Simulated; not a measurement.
**Molecular dynamics of BClF2H5NO**

The input (input.yaml):

```yaml
crystal:
  periodic: [false, false, false]
  atoms:
    - { symbol: B, position_ang: [-0.616735, -1.198484, -0.056717] }
    - { symbol: Cl, position_ang: [1.70049, -1.025752, 0.701912] }
    - { symbol: F, position_ang: [-0.431648, -2.293724, -0.78872] }
    - { symbol: F, position_ang: [-1.200478, -1.31483, 1.136252] }
    - { symbol: H, position_ang: [0.285738, 1.199377, -0.123881] }
    - { symbol: "N", position_ang: [-0.781611, 0.104372, -0.731807] }
    - { symbol: H, position_ang: [1.564985, 0.432933, 0.590911] }
    - { symbol: O, position_ang: [1.085571, 1.620905, 0.3566] }
    - { symbol: H, position_ang: [-0.647093, 0.043285, -1.739176] }
    - { symbol: H, position_ang: [-1.704986, 0.495424, -0.549664] }
    - { symbol: H, position_ang: [0.745865, 1.936494, 1.204389] }
basis:
  gaussian: { orbitals: def2-SVP }
hamiltonian:
  xc: pbe0
md:
  timestep: 0.5
  n_steps: 200
  ensemble: nve
  temperature: 100.0
  initial_velocities: maxwell_boltzmann
  seed: 11684
```

Command:

```bash
$ dft run input.yaml --threads 2 --pin off --max-ram 3072MiB --backend cpu --events-out ev --progress --plain --runs-dir out
```

It starts at the highest image of a converged band, a first-order saddle point between two minima.

Output, in part (one step line in 4, the closing report, with atoms numbered from 0):

```
md step     0: t =     0.00 fs  T =   100.0 K  F+E_penalty+E_count = -22230.66612883 eV  E_kin = 0.116334 eV  conserved = -22230.54979483 eV  (28 SCF iters)
md step     4: t =     2.00 fs  T =    72.2 K  F+E_penalty+E_count = -22230.63307076 eV  E_kin = 0.083984 eV  conserved = -22230.54908647 eV  (32 SCF iters)
md step     8: t =     4.00 fs  T =    73.7 K  F+E_penalty+E_count = -22230.63516583 eV  E_kin = 0.085780 eV  conserved = -22230.54938609 eV  (25 SCF iters)
md step    12: t =     6.00 fs  T =    76.0 K  F+E_penalty+E_count = -22230.63771309 eV  E_kin = 0.088371 eV  conserved = -22230.54934253 eV  (32 SCF iters)
md step    16: t =     8.00 fs  T =    69.7 K  F+E_penalty+E_count = -22230.63049257 eV  E_kin = 0.081050 eV  conserved = -22230.54944290 eV  (31 SCF iters)
md step    20: t =    10.00 fs  T =    58.8 K  F+E_penalty+E_count = -22230.61762720 eV  E_kin = 0.068456 eV  conserved = -22230.54917125 eV  (32 SCF iters)
md step    24: t =    12.00 fs  T =    72.6 K  F+E_penalty+E_count = -22230.63386987 eV  E_kin = 0.084437 eV  conserved = -22230.54943263 eV  (32 SCF iters)
md step    28: t =    14.00 fs  T =    70.3 K  F+E_penalty+E_count = -22230.63113900 eV  E_kin = 0.081792 eV  conserved = -22230.54934679 eV  (32 SCF iters)
md step    32: t =    16.00 fs  T =    66.1 K  F+E_penalty+E_count = -22230.62596604 eV  E_kin = 0.076839 eV  conserved = -22230.54912702 eV  (32 SCF iters)
md step    36: t =    18.00 fs  T =    89.2 K  F+E_penalty+E_count = -22230.65311694 eV  E_kin = 0.103755 eV  conserved = -22230.54936238 eV  (27 SCF iters)
md step    40: t =    20.00 fs  T =   108.6 K  F+E_penalty+E_count = -22230.67547610 eV  E_kin = 0.126305 eV  conserved = -22230.54917102 eV  (31 SCF iters)
md step    44: t =    22.00 fs  T =   148.2 K  F+E_penalty+E_count = -22230.72176308 eV  E_kin = 0.172440 eV  conserved = -22230.54932303 eV  (31 SCF iters)
md step    48: t =    24.00 fs  T =   207.3 K  F+E_penalty+E_count = -22230.79017945 eV  E_kin = 0.241179 eV  conserved = -22230.54900088 eV  (31 SCF iters)
md step    52: t =    26.00 fs  T =   315.4 K  F+E_penalty+E_count = -22230.91666137 eV  E_kin = 0.366943 eV  conserved = -22230.54971818 eV  (30 SCF iters)
md step    56: t =    28.00 fs  T =   360.3 K  F+E_penalty+E_count = -22230.96989510 eV  E_kin = 0.419132 eV  conserved = -22230.55076354 eV  (31 SCF iters)
md step    60: t =    30.00 fs  T =   302.7 K  F+E_penalty+E_count = -22230.90048819 eV  E_kin = 0.352150 eV  conserved = -22230.54833824 eV  (31 SCF iters)
md step    64: t =    32.00 fs  T =   454.3 K  F+E_penalty+E_count = -22231.07941407 eV  E_kin = 0.528450 eV  conserved = -22230.55096418 eV  (31 SCF iters)
md step    68: t =    34.00 fs  T =   497.2 K  F+E_penalty+E_count = -22231.12882797 eV  E_kin = 0.578446 eV  conserved = -22230.55038178 eV  (31 SCF iters)
md step    72: t =    36.00 fs  T =   425.4 K  F+E_penalty+E_count = -22231.04363716 eV  E_kin = 0.494845 eV  conserved = -22230.54879248 eV  (30 SCF iters)
md step    76: t =    38.00 fs  T =   506.4 K  F+E_penalty+E_count = -22231.13820743 eV  E_kin = 0.589104 eV  conserved = -22230.54910374 eV  (30 SCF iters)
md step    80: t =    40.00 fs  T =   683.4 K  F+E_penalty+E_count = -22231.34631171 eV  E_kin = 0.794983 eV  conserved = -22230.55132877 eV  (30 SCF iters)
md step    84: t =    42.00 fs  T =   607.1 K  F+E_penalty+E_count = -22231.25595887 eV  E_kin = 0.706293 eV  conserved = -22230.54966570 eV  (30 SCF iters)
md step    88: t =    44.00 fs  T =   678.5 K  F+E_penalty+E_count = -22231.34026324 eV  E_kin = 0.789372 eV  conserved = -22230.55089081 eV  (30 SCF iters)
md step    92: t =    46.00 fs  T =   765.4 K  F+E_penalty+E_count = -22231.44130135 eV  E_kin = 0.890441 eV  conserved = -22230.55086009 eV  (30 SCF iters)
md step    96: t =    48.00 fs  T =   655.8 K  F+E_penalty+E_count = -22231.31200182 eV  E_kin = 0.762968 eV  conserved = -22230.54903378 eV  (31 SCF iters)
md step   100: t =    50.00 fs  T =   691.6 K  F+E_penalty+E_count = -22231.35377563 eV  E_kin = 0.804595 eV  conserved = -22230.54918017 eV  (31 SCF iters)
md step   104: t =    52.00 fs  T =   822.0 K  F+E_penalty+E_count = -22231.50868395 eV  E_kin = 0.956314 eV  conserved = -22230.55236952 eV  (30 SCF iters)
md step   108: t =    54.00 fs  T =   617.6 K  F+E_penalty+E_count = -22231.26633873 eV  E_kin = 0.718457 eV  conserved = -22230.54788169 eV  (30 SCF iters)
md step   112: t =    56.00 fs  T =   685.4 K  F+E_penalty+E_count = -22231.35014866 eV  E_kin = 0.797297 eV  conserved = -22230.55285170 eV  (31 SCF iters)
md step   116: t =    58.00 fs  T =   593.0 K  F+E_penalty+E_count = -22231.23949838 eV  E_kin = 0.689826 eV  conserved = -22230.54967227 eV  (30 SCF iters)
md step   120: t =    60.00 fs  T =   492.8 K  F+E_penalty+E_count = -22231.12181416 eV  E_kin = 0.573276 eV  conserved = -22230.54853769 eV  (31 SCF iters)
md step   124: t =    62.00 fs  T =   647.7 K  F+E_penalty+E_count = -22231.30424230 eV  E_kin = 0.753461 eV  conserved = -22230.55078114 eV  (30 SCF iters)
md step   128: t =    64.00 fs  T =   639.9 K  F+E_penalty+E_count = -22231.29556726 eV  E_kin = 0.744380 eV  conserved = -22230.55118744 eV  (27 SCF iters)
md step   132: t =    66.00 fs  T =   614.0 K  F+E_penalty+E_count = -22231.26449896 eV  E_kin = 0.714286 eV  conserved = -22230.55021286 eV  (30 SCF iters)
md step   136: t =    68.00 fs  T =   672.0 K  F+E_penalty+E_count = -22231.33310089 eV  E_kin = 0.781808 eV  conserved = -22230.55129280 eV  (30 SCF iters)
md step   140: t =    70.00 fs  T =   514.0 K  F+E_penalty+E_count = -22231.14644286 eV  E_kin = 0.597926 eV  conserved = -22230.54851700 eV  (31 SCF iters)
md step   144: t =    72.00 fs  T =   590.8 K  F+E_penalty+E_count = -22231.23735488 eV  E_kin = 0.687298 eV  conserved = -22230.55005708 eV  (30 SCF iters)
md step   148: t =    74.00 fs  T =   609.6 K  F+E_penalty+E_count = -22231.26181138 eV  E_kin = 0.709229 eV  conserved = -22230.55258236 eV  (30 SCF iters)
md step   152: t =    76.00 fs  T =   466.5 K  F+E_penalty+E_count = -22231.09107397 eV  E_kin = 0.542658 eV  conserved = -22230.54841641 eV  (30 SCF iters)
md step   156: t =    78.00 fs  T =   563.0 K  F+E_penalty+E_count = -22231.20671828 eV  E_kin = 0.654949 eV  conserved = -22230.55176925 eV  (30 SCF iters)
md step   160: t =    80.00 fs  T =   419.1 K  F+E_penalty+E_count = -22231.03658313 eV  E_kin = 0.487523 eV  conserved = -22230.54906049 eV  (30 SCF iters)
md step   164: t =    82.00 fs  T =   445.2 K  F+E_penalty+E_count = -22231.06712638 eV  E_kin = 0.517959 eV  conserved = -22230.54916725 eV  (26 SCF iters)
md step   168: t =    84.00 fs  T =   550.1 K  F+E_penalty+E_count = -22231.19339142 eV  E_kin = 0.639974 eV  conserved = -22230.55341782 eV  (30 SCF iters)
md step   172: t =    86.00 fs  T =   373.1 K  F+E_penalty+E_count = -22230.98107740 eV  E_kin = 0.434067 eV  conserved = -22230.54701079 eV  (30 SCF iters)
md step   176: t =    88.00 fs  T =   546.3 K  F+E_penalty+E_count = -22231.18835172 eV  E_kin = 0.635555 eV  conserved = -22230.55279659 eV  (30 SCF iters)
md step   180: t =    90.00 fs  T =   417.3 K  F+E_penalty+E_count = -22231.03419458 eV  E_kin = 0.485453 eV  conserved = -22230.54874139 eV  (30 SCF iters)
md step   184: t =    92.00 fs  T =   480.9 K  F+E_penalty+E_count = -22231.10851961 eV  E_kin = 0.559479 eV  conserved = -22230.54904049 eV  (30 SCF iters)
md step   188: t =    94.00 fs  T =   647.5 K  F+E_penalty+E_count = -22231.30704295 eV  E_kin = 0.753296 eV  conserved = -22230.55374743 eV  (30 SCF iters)
md step   192: t =    96.00 fs  T =   478.6 K  F+E_penalty+E_count = -22231.10361923 eV  E_kin = 0.556817 eV  conserved = -22230.54680228 eV  (30 SCF iters)
md step   196: t =    98.00 fs  T =   657.4 K  F+E_penalty+E_count = -22231.31808478 eV  E_kin = 0.764830 eV  conserved = -22230.55325453 eV  (30 SCF iters)
md step   200: t =   100.00 fs  T =   491.6 K  F+E_penalty+E_count = -22231.12038407 eV  E_kin = 0.571885 eV  conserved = -22230.54849881 eV  (28 SCF iters)
Total energy: -22231.12040889 eV, -816.9786062322 hartree
Atom 0 at    -0.247067    -1.401723     0.098360 Å, force    -1.146692    -0.233874     0.044998 eV/Å
Atom 1 at     1.503627    -1.302535     0.687653 Å, force    -0.190660    -0.062496    -0.380081 eV/Å
Atom 2 at    -0.580887    -2.388403    -0.826525 Å, force     0.853822     0.886127     0.302514 eV/Å
Atom 3 at    -1.142848    -1.452634     1.141141 Å, force     0.328723     0.355747    -0.086219 eV/Å
Atom 4 at    -0.260828     1.015093    -0.177117 Å, force    -0.205913    -2.669920    -1.297234 eV/Å
Atom 5 at    -0.573827     0.056740    -0.688107 Å, force     0.313402     2.081528     0.970112 eV/Å
Atom 6 at     2.072235     2.193216     0.395285 Å, force    -1.357241     0.419113     0.104267 eV/Å
Atom 7 at     1.152386     2.554861     0.309164 Å, force     0.947068    -0.827492    -0.807673 eV/Å
Atom 8 at    -0.114430     0.040928    -1.623474 Å, force    -0.573751     0.150722     0.703133 eV/Å
Atom 9 at    -1.611647     0.136805    -0.783094 Å, force     0.934980    -0.245915    -0.234445 eV/Å
Atom 10 at     0.896979     2.854985     1.175402 Å, force     0.096262     0.146460     0.680627 eV/Å
Dipole moment:    -0.037149     1.308999    -0.306388 e Å
```

The run went to its last step. The conserved energy stayed within 0.36 meV per atom of its start (net change 0.12 meV per atom), so the integration is sound. The kinetic energy rose, since the run started high on the potential surface and went downhill. It ends in pieces (BClF2H3N + H2O), so much of that is their flight and rotation, not heat. A run of 0.1 ps of so small a system gives no equilibrium averages. The orbitals stay closed-shell, which can raise the energy where a bond breaks towards radicals; this wasn't checked here.

Between its relaxed ends the band would form Cl2–H7, H5–O8 and break B1–Cl2, H5–N6, H7–O8. These pairs go: Cl2–H7 1.47 → 3.55 Å, H5–O8 1.02 → 2.15 Å, B1–Cl2 2.44 → 1.85 Å, H5–N6 1.65 → 1.13 Å, H7–O8 1.30 → 0.99 Å. In the last frame they stand as before the step (other bonds may differ from the relaxed reactants and products). It ends as BClF2H3N + H2O. Pairs count as bonded within 1.25 times the sum of covalent radii (0.12 Å more for H–H).

Last frame:

```xyz
11
Properties=species:S:1:pos:R:3
B -0.247 -1.402 0.098
Cl 1.504 -1.302 0.688
F -0.581 -2.388 -0.827
F -1.143 -1.453 1.141
H -0.261 1.015 -0.177
N -0.574 0.057 -0.688
H 2.072 2.193 0.395
O 1.152 2.555 0.309
H -0.114 0.041 -1.623
H -1.612 0.137 -0.783
H 0.897 2.855 1.175
```

Time of the run: 6.5 min on 2 threads of AMD EPYC 9R14 (Zen 4) (shared host), peak memory 0.28 GiB.
